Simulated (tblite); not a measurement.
C₅H₁₁NOSi₂.
Numbering: `[CH3:1][C:2]#[C:3][Si@@:4]1([OH:5])[CH2:6][CH2:7][SiH2:8][NH:9]1` (hydrogens: H10, H11, H12 on C1; H13 on O5; H14, H15 on C6; H16, H17 on C7; H18, H19 on Si8; H20 on N9)

A start from a force field or distance geometry was refined with GFN2-xTB geometry optimisation, gas phase (tblite 0.8.0). Values at the start:

```csv
coordinate,start
C1–C2,1.479 Å
C2≡C3,1.184 Å
C3–Si4,1.878 Å
Si4–O5,1.655 Å
Si4–C6,1.898 Å
Si4–N9,1.701 Å
O5–H13,0.968 Å
C6–C7,1.533 Å
C6–H15,1.106 Å
C7–Si8,1.879 Å
C7–H16,1.103 Å
C7–H17,1.094 Å
Si8–N9,1.722 Å
Si8–H18,1.465 Å
Si8–H19,1.480 Å
N9–H20,1.018 Å
C3–Si4–O5,113.0°
C3–Si4–N9,108.7°
Si4–N9–Si8,104.9°
O5–Si4–C6,112.8°
O5–Si4–N9,101.2°
C6–Si4–N9,107.4°
C6–C7–Si8,105.3°
C7–Si8–N9,105.4°
C3–Si4–C6–C7,137°
Si4–C6–C7–Si8,-30°
C6–C7–Si8–N9,35°
C7–Si8–N9–Si4,-22°
```

Question: How do these coordinates change at the GFN2-xTB level?

Answer: 
| coordinate | GFN2-xTB (Å or °) | change |
| --- | --- | --- |
| Si4–N9 | 1.741 | +0.040 |
| C1–C2 | 1.446 | -0.033 |
| C3–Si4 | 1.845 | -0.033 |
| C7–Si8 | 1.902 | +0.023 |
| Si4–O5 | 1.634 | -0.021 |
| C2≡C3 | 1.204 | +0.020 |
| C6–H15 | 1.091 | -0.015 |
| O5–H13 | 0.954 | -0.014 |
| N9–H20 | 1.004 | -0.014 |
| Si8–H19 | 1.467 | -0.013 |
| C7–H16 | 1.091 | -0.012 |
| Si4–C6 | 1.903 | +0.005 |
| Si8–H18 | 1.469 | +0.004 |
| Si8–N9 | 1.726 | +0.004 |
| C6–C7 | 1.535 | +0.002 |
| C7–H17 | 1.092 | -0.002 |
| Si4–N9–Si8 | 117.6 | +12.7 |
| O5–Si4–N9 | 112.3 | +11.1 |
| C6–Si4–N9 | 97.3 | -10.1 |
| C7–Si8–N9 | 96.5 | -8.9 |
| C3–Si4–O5 | 104.2 | -8.8 |
| O5–Si4–C6 | 116.8 | +4.0 |
| C3–Si4–N9 | 112.7 | +4.0 |
| C6–C7–Si8 | 108.9 | +3.6 |
| C7–Si8–N9–Si4 | -17 | +5 |
| C6–C7–Si8–N9 | 31 | -4 |
| Si4–C6–C7–Si8 | -33 | -3 |
| C3–Si4–C6–C7 | 139 | +2 |

The energy falls by 12.0 kcal/mol over 102 L-BFGS steps, the largest force on an atom goes from 3.30 to 0.008 eV/Å, and the atoms move by 0.268 Å rms after alignment. The bond that changes most is Si4–N9 (oxygen-bound silicon to nitrogen bridging silicon atoms), which lengthens by 0.040 Å. Bonds longer at the end by more than 0.005 Å: 3 of 20; shorter: 9. Among the dihedrals that turn most is C3–Si4–O5–H13, from -107° to -174°. Rotational constants go from 1961, 663.9, 621.5 to 1980, 635.5, 588.4 MHz.

Its GFN2-xTB frequencies are all real (lowest 21 cm⁻¹). One conformer, not necessarily the lowest. 2 starts were optimised and ended at 0.00 and 0.72 kcal/mol (GFN2-xTB); the lowest of these is shown.

These are computed values.

Wall times with 20 atoms in the input: GFN2-xTB geometry optimisation, 1.7 s; GFN2-xTB harmonic vibrations run, 1.8 s. They ran on one thread of Arm Neoverse N1. Each time covers all that its run computed. The hosts were shared with other jobs.
